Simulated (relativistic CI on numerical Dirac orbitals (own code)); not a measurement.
# One change at a time: Ts XLI

Base calculation: Dirac-Coulomb-Breit CI, KLI orbitals optimised for each configuration, a model potential for QED, unscaled Slater integrals.

Configurations in the expansion (outside the closed core [Kr] 4d10): 4f14 5s2 5p6 5d9, 4f14 5s2 5p6 5d8 5f, 4f14 5s2 5p5 5d10, 4f14 5s2 5p6 5d8 6s, 4f14 5s2 5p6 5d8 5g, 4f14 5s2 5p5 5d9 5f, 4f14 5s 5p6 5d10, 4f14 5s2 5p6 5d7 5f 6s, 4f14 5s2 5p6 5d8 6p, 4f14 5s2 5p5 5d9 5g, 4f14 5s 5p6 5d9 5f, 4f14 5s2 5p6 5d7 6s 6p, 4f14 5s2 5p6 5d7 5f 5g, 4f14 5s2 5p5 5d9 6s, 4f14 5s2 5p6 5d8 6f, 4f14 5s2 5p6 5d8 7p, 4f13 5s2 5p6 5d10, 4f14 5p6 5d10 5f, 4f14 5p6 5d10 6p, 4f14 5s2 5p6 5d7 6s2, 4f14 5s2 5p6 5d6 5f 6s2, 4f14 5s2 5p6 5d6 5g 6s2, 4f14 5s2 5p5 5d7 5f 6s2, 4f14 5p6 5d10 6s, 4f14 5p5 5d10 5f 6s, 4f14 5p6 5d10 5g, 4f14 5p5 5d10 5f 5g, 4f14 5p6 5d9 6s2, 4f14 5p6 5d8 5f 6s2, 4f14 5p5 5d10 6s2, 4f14 5p6 5d8 5g 6s2, 4f14 5p5 5d9 5f 6s2. Double excitations out of closed p, d and f shells are left out; levels of such configurations are missing from the list, as are those of other unlisted configurations, and high levels can miss mixing partners.

Variants: (1) P86 correlation estimate; (2) QED terms removed; (3) one mean potential for all configurations. Shifts of the energy above 4f14 5s2 5p6 5d9 2D_5/2, in cm⁻¹, for the lowest level and the first level of each name with at least 55 % of one term (blank where a level changes its place among those of its configuration and J or its character, or is not in the variant):

| Level | Base | Δ(1) | Δ(2) | Δ(3) |
| --- | --- | --- | --- | --- |
| 4f14 5s2 5p6 5d9 2D_5/2 | 0 | 0 | 0 | 0 |
| 4f14 5s2 5p6 5d9 2D_3/2 | 399065 | -2 | -627 | -66 |
| 4f14 5s2 5p6 5d8 5f 4I°_15/2 | 1894823 | +1419 | +590 | -1913 |
| 4f14 5s2 5p6 5d8 5f 4H°_13/2 | 1909354 | +1420 | +588 | -1912 |
| 4f14 5s2 5p6 5d8 5f 4F°_3/2 | 2157674 | +1419 |  | -1922 |
| 4f14 5s2 5p6 5d8 5f 4I°_11/2 | 2194239 | +1420 | +312 | -1922 |
| 4f14 5s2 5p6 5d8 5f 2K°_13/2 | 2213267 | +1420 | +311 | -1922 |
| 4f14 5s2 5p6 5d8 6s 4F_9/2 | 2259949 | +9537 | -8720 | -4040 |
| 4f14 5s2 5p6 5d8 5f 2I°_11/2 | 2269357 | +1422 | +303 | -1923 |
| 4f14 5s2 5p6 5d8 6s 2F_7/2 | 2282453 | +9533 | -8714 | -3977 |
| 4f14 5s2 5p6 5d8 5f 4I°_13/2 | 2293587 | +1420 | -33 | -1929 |
| 4f14 5s2 5p6 5d8 5f 2K°_15/2 | 2315168 | +1420 | -34 | -1929 |

At this charge energies of transitions that change n are usually good to better than 1 %, and those within a shell (Δn = 0) to a few per cent.

Ionisation energy from the two ground configurations alone: base 1526.41 eV; P86 correlation estimate 1528.63 eV.

LS names give the leading component of a level, which can be under half, so a name can repeat, a term be missing and a line seem to break the LS rules.

Cost: 4 timed runs behind this needed 8.3 to 10 s of wall time each, on one thread of Arm Neoverse V2. The hosts were shared with other jobs, which can slow a run.
